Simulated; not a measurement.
Species: C₂H₁₀O₂Si₂ (charge 0, singlet). 
Structure (B3LYP-D3(BJ)/def2-TZVP minimum search):
```xyz
16

C     -1.5280    -1.3501    -0.6206
Si    -0.7512     0.1878     0.0717
C     -1.5494     0.7807     1.6450
O     -0.8685     1.3178    -1.1296
O      0.8315    -0.0915     0.4298
Si     2.2770    -0.5030    -0.2155
H     -2.5808    -1.1845    -0.8570
H     -1.0232    -1.6580    -1.5385
H     -1.4649    -2.1740     0.0931
H     -2.6086     0.9967     1.4916
H     -1.4663     0.0259     2.4298
H     -1.0676     1.6902     2.0118
H     -0.5665     2.2110    -0.9487
H      2.1143    -1.5671    -1.2355
H      2.9120     0.6755    -0.8514
H      3.1514    -0.9984     0.8702
```
Charge 0, spin multiplicity 1.

Atomisation energy built up term by term with the program (kcal/mol; UHF references for open shells; valence terms freeze the core; atomic spin-orbit terms are left out). CBS marks a two-point X^-3 extrapolation of the correlation energy; Hartree-Fock from the larger set.

```json
[
 {"term": "Hartree-Fock", "basis": "cc-pV(Q+d)Z", "kcal/mol": "1098.08"},
 {"term": "CCSD correlation", "basis": "CBS(cc-pV(T+d)Z,cc-pV(Q+d)Z)", "kcal/mol": "?"},
 {"term": "(T)", "basis": "CBS(cc-pV(T+d)Z,cc-pV(Q+d)Z)", "kcal/mol": "?"},
 {"term": "core correlation", "basis": "cc-pwCVTZ", "kcal/mol": "3.09"},
 {"term": "scalar relativity (X2C)", "basis": "cc-pVTZ-DK against cc-pVTZ", "kcal/mol": "-2.52"},
 {"term": "sum: De", "basis": "", "kcal/mol": "?"}
]
```

Q: Fill in the missing entries.

A: 
- CCSD correlation, kcal/mol: 342.81
- (T), kcal/mol: 18.51
- sum: De, kcal/mol: 1460.0
